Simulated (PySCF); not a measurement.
PySCF job for C₄H₆BF, SMILES C=C=CB(C)F, PBE/def2-TZVP. Coordinates come from a B3LYP-D3(BJ)/def2-SVP optimisation. The structure was generated by enumeration, and PubChem lists no compound with its InChIKey, so it may never have been made. Other conformers were not sampled.

```python
import numpy as np
from pyscf import gto, scf, dft, lo
from pyscf.data import radii
from pyscf.prop.polarizability import rks as pol

mol = gto.M(
    atom='''
    C     2.74180929   -0.03273266   -0.15367603
    C     1.49973568    0.18169173   -0.49612532
    C     0.23472053    0.38243870   -0.80956555
    B    -0.93135241   -0.04088552    0.13277222
    C    -2.44859321    0.20462960   -0.18155537
    F    -0.61835607   -0.62923652    1.29391380
    H     3.31021810    0.71370770    0.41146220
    H     3.24940365   -0.96644441   -0.41854475
    H     0.01337830    0.86490368   -1.77146477
    H    -3.05893145   -0.67574573    0.08074073
    H    -2.81110457    1.02973122    0.46059604
    H    -2.64703088    0.48523980   -1.22634112
    ''',
    basis='def2-TZVP',
    charge=0,
    spin=0,
    max_memory=1600,
    verbose=4,
)
mf = dft.RKS(mol, xc='pbe').density_fit(auxbasis='def2-universal-jkfit')
mf.grids.level = 3
mf.conv_tol = 1e-10
mf.max_cycle = 100
mf.kernel()
mf.analyze()

dm = mf.make_rdm1()
dma, dmb = (dm[0], dm[1]) if dm.ndim == 3 else (dm / 2, dm / 2)
S, Zs, sl = mol.intor('int1e_ovlp'), mol.atom_charges(), mol.aoslice_by_atom()[:, 2:]
def atom_sum(d, blocks=sl):
    return np.array([d[p0:p1].sum() for p0, p1 in blocks])
pop = {'Mulliken': (atom_sum(np.diag(dma @ S)), atom_sum(np.diag(dmb @ S)))}
for name, c in (('lowdin', lo.orth_ao(mol, 'lowdin', pre_orth_ao=None)), ('meta_lowdin', lo.orth_ao(mol, 'meta_lowdin'))):
    c = S @ c
    pop[name] = (atom_sum(np.diag(c.T @ dma @ c)), atom_sum(np.diag(c.T @ dmb @ c)))
orbo = mf.mo_coeff[:, mf.mo_occ > 0]
c = S @ lo.vec_lowdin(lo.iao.iao(mol, orbo), S)
ref = lo.iao.reference_mol(mol).aoslice_by_atom()[:, 2:]
pop['IAO'] = (atom_sum(np.diag(c.T @ dma @ c), ref), atom_sum(np.diag(c.T @ dmb @ c), ref))
for name, (a, b) in pop.items():
    print(name, 'charges', (Zs - a - b).round(4), 'spin', (a - b).round(4))
PS, RS = (dma + dmb) @ S, (dma - dmb) @ S
mayer = np.array([[(PS[a:b, c:d] * PS[c:d, a:b].T + RS[a:b, c:d] * RS[c:d, a:b].T).sum() for c, d in sl] for a, b in sl])
c = S @ lo.orth_ao(mol, 'lowdin', pre_orth_ao=None)
wa, wb = c.T @ dma @ c, c.T @ dmb @ c
wiberg = np.array([[2 * (wa[a:b, e:f]**2 + wb[a:b, e:f]**2).sum() for e, f in sl] for a, b in sl])
for i in range(mol.natm):
    for j in range(i):
        if max(mayer[i, j], wiberg[i, j]) > 0.1:
            print(f'bond order {mol.atom_symbol(j)}{j + 1}-{mol.atom_symbol(i)}{i + 1}: Mayer {mayer[i, j]:.3f}, Wiberg (Lowdin) {wiberg[i, j]:.3f}')
# multipoles about the centre of nuclear charge
Zn = np.array([gto.charge(mol.atom_pure_symbol(i)) for i in range(mol.natm)])
O = Zn @ mol.atom_coords() / Zn.sum()
R = mol.atom_coords() - O
with mol.with_common_orig(O):
    r, rr = mol.intor('int1e_r'), mol.intor('int1e_rr').reshape(3, 3, mol.nao, mol.nao)
dip = (Zs @ R - np.einsum('xij,ij->x', r, dma + dmb)) * 2.541746473
q2 = np.einsum('a,ax,ay->xy', Zs, R, R) - np.einsum('xyij,ij->xy', rr, dma + dmb)
quad = (1.5 * q2 - 0.5 * np.trace(q2) * np.eye(3)) * 1.3450342
print('dipole / D', dip.round(4), 'traceless quadrupole (Buckingham) / D A', quad.round(4))
# charges fitted to the electrostatic potential on shells of 1.4 to 2.0 van der Waals radii
rv = radii.VDW[Zn]
leb = dft.LebedevGrid.MakeAngularGrid(50)[:, :3]
pts = np.vstack([p for s in (1.4, 1.6, 1.8, 2.0) for i in range(mol.natm) for p in [mol.atom_coord(i) + s * rv[i] * leb]
                 for p in [p[(np.linalg.norm(p[:, None] - mol.atom_coords(), axis=2) >= s * rv - 1e-6).all(1)]]])
A = 1 / np.linalg.norm(pts[:, None] - mol.atom_coords(), axis=2)
V = A @ Zs - np.hstack([np.einsum('gij,ij->g', mol.intor('int1e_grids', grids=p), dma + dmb) for p in np.array_split(pts, 40)])
n = mol.natm
esp = np.linalg.solve(np.block([[A.T @ A, np.ones((n, 1))], [np.ones((1, n)), np.zeros((1, 1))]]), np.r_[A.T @ V, mol.charge])[:n]
print('ESP charges', esp.round(4))
p = pol.Polarizability(mf)
p.max_cycle_cphf = 60
try:
    alpha = p.polarizability()
except RuntimeError as err:
    print('polarisability failed:', err)
```

Log of the run:

```
PySCF version 2.14.0

[INPUT] verbose = 4
[INPUT] num. atoms = 12
[INPUT] num. electrons = 44
[INPUT] charge = 0
[INPUT] spin (= nelec alpha-beta = 2S) = 0
[INPUT] symmetry False subgroup None
[INPUT] Mole.unit = angstrom
[INPUT] Symbol           X                Y                Z      unit          X                Y                Z       unit  Magmom
[INPUT]  1 C      2.741809290000  -0.032732660000  -0.153676030000 AA    5.181268643888  -0.061855762729  -0.290405608610 Bohr   0.0
[INPUT]  2 C      1.499735680000   0.181691730000  -0.496125320000 AA    2.834089694438   0.343347608798  -0.937540978262 Bohr   0.0
[INPUT]  3 C      0.234720530000   0.382438700000  -0.809565550000 AA    0.443557517513   0.722704402435  -1.529857169383 Bohr   0.0
[INPUT]  4 B     -0.931352410000  -0.040885520000   0.132772220000 AA   -1.760000980354  -0.077262435260   0.250903132750 Bohr   0.0
[INPUT]  5 C     -2.448593210000   0.204629600000  -0.181555370000 AA   -4.627170557370   0.386693900979  -0.343089925744 Bohr   0.0
[INPUT]  6 F     -0.618356070000  -0.629236520000   1.293913800000 AA   -1.168523619762  -1.189084690374   2.445142710795 Bohr   0.0
[INPUT]  7 H      3.310218100000   0.713707700000   0.411462200000 AA    6.255405621578   1.348712085993   0.777550868611 Bohr   0.0
[INPUT]  8 H      3.249403650000  -0.966444410000  -0.418544750000 AA    6.140482966662  -1.826315249517  -0.790934948375 Bohr   0.0
[INPUT]  9 H      0.013378300000   0.864903680000  -1.771464770000 AA    0.025281323012   1.634431079328  -3.347583254616 Bohr   0.0
[INPUT] 10 H     -3.058931450000  -0.675745730000   0.080740730000 AA   -5.780542674319  -1.276974359544   0.152577866797 Bohr   0.0
[INPUT] 11 H     -2.811104570000   1.029731220000   0.460596040000 AA   -5.312217744813   1.945909987714   0.870400369659 Bohr   0.0
[INPUT] 12 H     -2.647030880000   0.485239800000  -1.226341120000 AA   -5.002163406466   0.916970326739  -2.317448852092 Bohr   0.0

nuclear repulsion = 191.348696795354
number of shells = 90
number of NR pGTOs = 324
number of NR cGTOs = 222
basis = def2-TZVP
ecp = {}


******** <class 'pyscf.df.df_jk.DFRKS'> ********
method = DFRKS
initial guess = minao
damping factor = 0
level_shift factor = 0
DIIS = <class 'pyscf.scf.diis.CDIIS'>
diis_start_cycle = 1
diis_space = 8
diis_damp = 0
SCF conv_tol = 1e-10
SCF conv_tol_grad = None
SCF max_cycles = 100
direct_scf = False
XC library pyscf.dft.libxc version 7.1.2
    S. Lehtola, C. Steigemann, M. J. T. Oliveira, and M. A. L. Marques,  SoftwareX 7, 1–5 (2018)
XC functionals = pbe
    J. P. Perdew, K. Burke, and M. Ernzerhof,  Phys. Rev. Lett. 77, 3865 (1996)
    J. P. Perdew, K. Burke, and M. Ernzerhof,  Phys. Rev. Lett. 78, 1396 (1997)
    J. P. Perdew, K. Burke, and M. Ernzerhof,  Phys. Rev. Lett. 77, 3865 (1996)
    J. P. Perdew, K. Burke, and M. Ernzerhof,  Phys. Rev. Lett. 78, 1396 (1997)
radial grids:
    Treutler-Ahlrichs [JCP 102, 346 (1995); DOI:10.1063/1.469408] (M4) radial grids

becke partition: Becke, JCP 88, 2547 (1988); DOI:10.1063/1.454033
pruning grids: <function nwchem_prune>
grids dens level: 3
symmetrized grids: False
atomic radii adjust function: <function treutler_atomic_radii_adjust>
small_rho_cutoff = 0
Set gradient conv threshold to 1e-05
Initial guess from minao.
tot grids = 143632
init E= -280.83029520863
  HOMO = -0.307352003271659  LUMO = -0.13758665412854  gap/eV = 4.61955
cycle= 1 E= -280.389543793542  delta_E= 0.441  |g|= 0.725  |ddm|= 2.74
  HOMO = -0.151399362813528  LUMO = -0.0268315608799696  gap/eV = 3.38966
cycle= 2 E= -280.212260464271  delta_E= 0.177  |g|= 1.21  |ddm|=  2.1
  HOMO = -0.221960424112365  LUMO = -0.0724676378000098  gap/eV = 4.06791
cycle= 3 E= -280.495410865688  delta_E= -0.283  |g|= 0.226  |ddm|= 1.65
  HOMO = -0.241412433900666  LUMO = -0.0844316499286712  gap/eV = 4.27166
cycle= 4 E= -280.505524530119  delta_E= -0.0101  |g|= 0.0482  |ddm|= 0.192
  HOMO = -0.238376251811101  LUMO = -0.0819491903801222  gap/eV = 4.25660
cycle= 5 E= -280.505737551786  delta_E= -0.000213  |g|= 0.0398  |ddm|= 0.053
  HOMO = -0.238408186418523  LUMO = -0.0822504389368532  gap/eV = 4.24927
cycle= 6 E= -280.50611698207  delta_E= -0.000379  |g|= 0.00435  |ddm|= 0.0241
  HOMO = -0.237919351474384  LUMO = -0.0819231410357837  gap/eV = 4.24487
cycle= 7 E= -280.506120899563  delta_E= -3.92e-06  |g|= 0.00197  |ddm|= 0.00399
  HOMO = -0.23807504862292  LUMO = -0.081965013973857  gap/eV = 4.24797
cycle= 8 E= -280.506121755952  delta_E= -8.56e-07  |g|= 0.000625  |ddm|= 0.0018
  HOMO = -0.238069320228054  LUMO = -0.0820133112400789  gap/eV = 4.24650
cycle= 9 E= -280.506121844599  delta_E= -8.86e-08  |g|= 0.000343  |ddm|= 0.000769
  HOMO = -0.238072379522736  LUMO = -0.0820050830076369  gap/eV = 4.24681
cycle= 10 E= -280.506121878522  delta_E= -3.39e-08  |g|= 5.73e-05  |ddm|= 0.00029
  HOMO = -0.238071962995883  LUMO = -0.0820017524305143  gap/eV = 4.24689
cycle= 11 E= -280.50612187922  delta_E= -6.97e-10  |g|= 2.71e-05  |ddm|= 7.91e-05
[...]
pop of  2 C 3s            0.00346
pop of  2 C 4s            0.00115
pop of  2 C 5s            0.00013
pop of  2 C 2px           1.08856
pop of  2 C 2py           1.06685
pop of  2 C 2pz           1.11269
pop of  2 C 3px           0.00412
pop of  2 C 3py           0.00234
pop of  2 C 3pz           0.00290
pop of  2 C 4px           0.00190
pop of  2 C 4py           0.00027
pop of  2 C 4pz           0.00053
pop of  2 C 3dxy          0.00040
pop of  2 C 3dyz          0.00104
pop of  2 C 3dz^2         0.00059
pop of  2 C 3dxz          0.00066
pop of  2 C 3dx2-y2       0.00166
pop of  2 C 4dxy          0.00017
pop of  2 C 4dyz          0.00017
pop of  2 C 4dz^2         0.00028
pop of  2 C 4dxz          0.00017
pop of  2 C 4dx2-y2       0.00020
pop of  2 C 4f-3          0.00033
pop of  2 C 4f-2          0.00017
pop of  2 C 4f-1          0.00044
pop of  2 C 4f+0          0.00031
pop of  2 C 4f+1          0.00029
pop of  2 C 4f+2          0.00059
pop of  2 C 4f+3          0.00042
pop of  3 B 1s            1.99957
pop of  3 B 2s            0.75713
pop of  3 B 3s            0.00598
pop of  3 B 4s            0.00027
pop of  3 B 5s            0.00064
pop of  3 B 2px           0.81723
pop of  3 B 2py           0.42389
pop of  3 B 2pz           0.54844
pop of  3 B 3px           0.00957
pop of  3 B 3py           0.00530
pop of  3 B 3pz           0.01376
pop of  3 B 4px           0.00077
pop of  3 B 4py           0.00049
pop of  3 B 4pz           0.00136
pop of  3 B 3dxy          0.00108
pop of  3 B 3dyz          0.00141
pop of  3 B 3dz^2         0.00196
pop of  3 B 3dxz          0.00216
pop of  3 B 3dx2-y2       0.00122
pop of  3 B 4dxy          0.00025
pop of  3 B 4dyz          0.00040
pop of  3 B 4dz^2         0.00070
pop of  3 B 4dxz          0.00063
pop of  3 B 4dx2-y2       0.00034
pop of  3 B 4f-3          0.00018
pop of  3 B 4f-2          0.00037
pop of  3 B 4f-1          0.00038
pop of  3 B 4f+0          0.00029
pop of  3 B 4f+1          0.00028
pop of  3 B 4f+2          0.00038
pop of  3 B 4f+3          0.00032
pop of  4 C 1s            1.99985
pop of  4 C 2s            1.03840
pop of  4 C 3s            0.00210
pop of  4 C 4s            0.00140
pop of  4 C 5s            0.00006
pop of  4 C 2px           1.19153
pop of  4 C 2py           1.12078
pop of  4 C 2pz           1.12070
pop of  4 C 3px           0.00139
pop of  4 C 3py           0.00159
pop of  4 C 3pz           0.00267
pop of  4 C 4px           0.00054
pop of  4 C 4py           0.00015
pop of  4 C 4pz           0.00040
pop of  4 C 3dxy          0.00032
pop of  4 C 3dyz          0.00089
pop of  4 C 3dz^2         0.00083
pop of  4 C 3dxz          0.00025
pop of  4 C 3dx2-y2       0.00048
pop of  4 C 4dxy          0.00028
pop of  4 C 4dyz          0.00013
pop of  4 C 4dz^2         0.00019
pop of  4 C 4dxz          0.00026
pop of  4 C 4dx2-y2       0.00009
pop of  4 C 4f-3          0.00011
pop of  4 C 4f-2          0.00002
pop of  4 C 4f-1          0.00043
pop of  4 C 4f+0          0.00071
pop of  4 C 4f+1          0.00015
pop of  4 C 4f+2          0.00004
pop of  4 C 4f+3          0.00072
pop of  5 F 1s            1.99995
pop of  5 F 2s            1.77455
pop of  5 F 3s            0.00271
pop of  5 F 4s            0.00071
pop of  5 F 5s            0.00001
pop of  5 F 2px           1.92153
pop of  5 F 2py           1.80222
pop of  5 F 2pz           1.75623
pop of  5 F 3px           0.00421
pop of  5 F 3py           0.00055
pop of  5 F 3pz           0.00049
pop of  5 F 4px           0.00010
pop of  5 F 4py           0.00012
pop of  5 F 4pz           0.00019
pop of  5 F 3dxy          0.00039
pop of  5 F 3dyz          0.00244
pop of  5 F 3dz^2         0.00253
pop of  5 F 3dxz          0.00125
pop of  5 F 3dx2-y2       0.00038
pop of  5 F 4dxy          0.00005
pop of  5 F 4dyz          0.00037
pop of  5 F 4dz^2         0.00036
pop of  5 F 4dxz          0.00015
pop of  5 F 4dx2-y2       0.00004
pop of  5 F 4f-3          0.00001
pop of  5 F 4f-2          0.00005
pop of  5 F 4f-1          0.00014
pop of  5 F 4f+0          0.00007
pop of  5 F 4f+1          0.00007
pop of  5 F 4f+2          0.00004
pop of  5 F 4f+3          0.00001
pop of  6 H 1s            0.83607
pop of  6 H 2s            0.00542
pop of  6 H 3s            0.00285
pop of  6 H 2px           0.00024
pop of  6 H 2py           0.00039
pop of  6 H 2pz           0.00040
pop of  7 H 1s            0.83604
pop of  7 H 2s            0.00543
pop of  7 H 3s            0.00285
pop of  7 H 2px           0.00021
pop of  7 H 2py           0.00055
pop of  7 H 2pz           0.00026
pop of  8 H 1s            0.84557
pop of  8 H 2s            0.00476
pop of  8 H 3s            0.00272
pop of  8 H 2px           0.00010
pop of  8 H 2py           0.00032
pop of  8 H 2pz           0.00055
pop of  9 H 1s            0.85452
pop of  9 H 2s            0.00418
pop of  9 H 3s            0.00235
pop of  9 H 2px           0.00025
pop of  9 H 2py           0.00034
pop of  9 H 2pz           0.00007
pop of  10 H 1s           0.84734
pop of  10 H 2s           0.00387
pop of  10 H 3s           0.00231
pop of  10 H 2px          0.00020
pop of  10 H 2py          0.00030
pop of  10 H 2pz          0.00020
pop of  11 H 1s           0.86695
pop of  11 H 2s           0.00345
pop of  11 H 3s           0.00224
pop of  11 H 2px          0.00010
pop of  11 H 2py          0.00007
pop of  11 H 2pz          0.00049
 [note: PySCF takes these on meta-Lowdin orbitals]
 ** Mulliken atomic charges  **
charge of    0C =     -0.32682
charge of    1C =      0.10740
charge of    2C =     -0.29055
charge of    3B =      0.40325
charge of    4C =     -0.48744
charge of    5F =     -0.27190
charge of    6H =      0.15463
charge of    7H =      0.15466
charge of    8H =      0.14599
charge of    9H =      0.13830
charge of   10H =      0.14579
charge of   11H =      0.12670
Dipole moment(X, Y, Z, Debye):  0.26661,  0.53167, -0.97064
Mulliken charges [-0.2971  0.1074 -0.295   0.3197 -0.4376 -0.2149  0.1453  0.1453  0.1207
  0.1394  0.1413  0.1255] spin [0. 0. 0. 0. 0. 0. 0. 0. 0. 0. 0. 0.]
lowdin charges [-0.2079 -0.0225 -0.0961 -0.6893 -0.2628  0.3499  0.1468  0.1468  0.1741
  0.1538  0.1624  0.1446] spin [0. 0. 0. 0. 0. 0. 0. 0. 0. 0. 0. 0.]
meta_lowdin charges [-0.3268  0.1074 -0.2906  0.4032 -0.4874 -0.2719  0.1546  0.1547  0.146
  0.1383  0.1458  0.1267] spin [0. 0. 0. 0. 0. 0. 0. 0. 0. 0. 0. 0.]
IAO charges [-0.3855  0.1169 -0.3644  0.4981 -0.6123 -0.2951  0.1836  0.1836  0.1761
  0.1683  0.1752  0.1557] spin [0. 0. 0. 0. 0. 0. 0. 0. 0. 0. 0. 0.]
bond order C1-C2: Mayer 1.957, Wiberg (Lowdin) 2.176
bond order C1-C3: Mayer 0.042, Wiberg (Lowdin) 0.316
bond order C2-C3: Mayer 1.844, Wiberg (Lowdin) 1.940
bond order C2-B4: Mayer 0.093, Wiberg (Lowdin) 0.357
bond order C3-B4: Mayer 1.026, Wiberg (Lowdin) 1.208
bond order C3-C5: Mayer -0.037, Wiberg (Lowdin) 0.127
bond order B4-C5: Mayer 1.050, Wiberg (Lowdin) 1.331
bond order B4-F6: Mayer 1.248, Wiberg (Lowdin) 2.047
bond order C1-H7: Mayer 0.920, Wiberg (Lowdin) 0.857
bond order C2-H7: Mayer 0.011, Wiberg (Lowdin) 0.134
bond order C1-H8: Mayer 0.919, Wiberg (Lowdin) 0.857
bond order C2-H8: Mayer 0.013, Wiberg (Lowdin) 0.134
bond order C2-H9: Mayer -0.003, Wiberg (Lowdin) 0.123
bond order C3-H9: Mayer 0.912, Wiberg (Lowdin) 0.772
bond order B4-H9: Mayer 0.003, Wiberg (Lowdin) 0.103
bond order B4-H10: Mayer 0.024, Wiberg (Lowdin) 0.127
bond order C5-H10: Mayer 0.942, Wiberg (Lowdin) 0.854
bond order B4-H11: Mayer 0.036, Wiberg (Lowdin) 0.139
bond order C5-H11: Mayer 0.928, Wiberg (Lowdin) 0.839
bond order B4-H12: Mayer 0.017, Wiberg (Lowdin) 0.119
bond order C5-H12: Mayer 0.951, Wiberg (Lowdin) 0.866
dipole / D [ 0.2666  0.5317 -0.9706] traceless quadrupole (Buckingham) / D A [[ 5.3538 -1.3098  1.8178]
 [-1.3098 -1.0943  1.9597]
 [ 1.8178  1.9597 -4.2595]]
ESP charges [-0.6928  0.3677 -0.653   0.7943 -0.8197 -0.3145  0.2627  0.2632  0.2167
  0.1947  0.1939  0.1869]
Isotropic polarizability 67.6665313276
Polarizability anisotropy 56.6503129147
```

The calculation finished and met its thresholds. Polarisabilities are in bohr³. The printed anisotropy uses only the diagonal elements of the tensor in these axes; the rotationally invariant value, which includes the off-diagonal elements, is slightly larger.

Cost: around 90 core-seconds (rough).
